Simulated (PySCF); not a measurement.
# Structure from NMR data

Molecular formula: C4H10Si2. Simulated spectra:

¹H NMR (300 MHz, computed): δ 5.62 (t, 1H), 4.80 (m, 2H), 3.98 (t, 3H), 2.12 (q, 2H), 1.88 (m, 2H).

¹³C{¹H} NMR (computed): δ 175.1 (C), 130.3 (CH), 24.1 (CH2), 21.3 (CH2).

One computed conformer, no relativistic terms, fast rotation and ring inversion assumed for equivalent nuclei, no solvent. Shielding tensors at PBE0/pcSseg-1 (GIAO); geometry: GFN2-xTB; PySCF.

Scale: ¹H (31.72 ppm), ¹³C (186.93 ppm) vs TMS (reference shieldings calculated alike).

Q: Choose the structure that fits.
A. [SiH3]CC1=C[SiH2]C1
B. CC#CC([SiH3])[SiH3]
C. CC[SiH2]C#C[SiH3]

A: A. 

1. Rings plus π bonds: 2 (1 ring in the answer).
2. 4 carbon signals for 4 carbons: no two carbons are equivalent.
3. Carbon types of the structure: 1 × C, 1 × CH, 2 × CH2, leaving 5 H on heteroatoms.
4. δC 175.1: fully substituted alkene carbon.
5. δC 130.3: alkene CH; the olefinic region.
6. δH 5.62: hydrogen on an alkene CH; a vinylic proton, deshielded by the sp2 carbon and the C=C anisotropy.
7. δH 4.80: hydrogen on a silicon bonded to 2 C, in a 4-membered ring.
8. δH 2.12, 1.88: hydrogen on an allylic sp3 CH2 bonded to Si; allylic position.

The others: CC#CC([SiH3])[SiH3] would give 3 signals for carbon-bound and other non-exchanging H, not 5; CC[SiH2]C#C[SiH3] would give 4 signals for carbon-bound and other non-exchanging H, not 5.

Shifts are as computed. Against solution values, carbons near 30 ppm lie about +3 ppm off and those near 130 ppm about +5 ppm. Of 1211 compounds with measured shifts, 218 miss one by over three times the rms of a fit or turn the order of signals round; such compounds aren't used in these exercises. No couplings were computed; multiplicities are counted from neighbouring protons, with m where these are inequivalent, close in shift, in a saturated or five-membered ring or joined by F or P, and br s for small geminal =CH2 splittings.

Run times: 3 timed runs behind this (PBE0/pcSseg-1 NMR shielding; inputs of 16 atoms) needed 18 to 79 s of wall time each, on one thread of Intel Xeon at 2.5 GHz (where recorded). Some hosts were shared with other jobs, which can slow a run.
